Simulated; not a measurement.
The structure below was handed to an optimiser as a first guess. WH3F3, start shape: trigonal prismatic.

```xyz
7

W      0.0000     0.0000    -0.0704
F      1.5907     0.0000     1.3124
F     -0.7953     1.3775     1.3124
F     -0.7953    -1.3775     1.3124
H      1.4018     0.0000    -1.2889
H     -0.7009     1.2140    -1.2889
H     -0.7009    -1.2140    -1.2889
```
Charge 0, spin multiplicity 1.

Calculation: PBE0/def2-TZVP with def2 ECPs, restricted.

After 8 energy evaluations the energy has fallen by 90.6 kcal/mol and the intended bonds are there, in a shape that is six-coordinate with largest angles of 127° and 127°. The end point (C3v): minimum.

Final geometry:
```xyz
7

W      0.0000     0.0000     0.2484
F      1.6995     0.0000     1.0030
F     -0.8497     1.4718     1.0030
F     -0.8497    -1.4718     1.0030
H      1.0098     0.0000    -1.0858
H     -0.5049     0.8745    -1.0858
H     -0.5049    -0.8745    -1.0858
```

Another start of this set ends 4.25 kcal/mol lower at this level (six-coordinate with largest angles of 165° and 162°, trans F/F, F/H; that end against this one: F–W 1.82/1.91 against 1.86 Å; H–W 1.67/1.70/1.72 against 1.67 Å; sorted bond angles differing by up to 57°; Cs). Spin–orbit coupling is left out, which matters for heavy atoms. Bonds are judged by distance (1.2 times the sum of covalent radii, 1.32 for bridging hydrogen, 1.5 where pieces are held stiffly; atoms across a flat four-ring of two O, N, S or halogen bridges, and doubly bridged s-block atoms, are not joined).
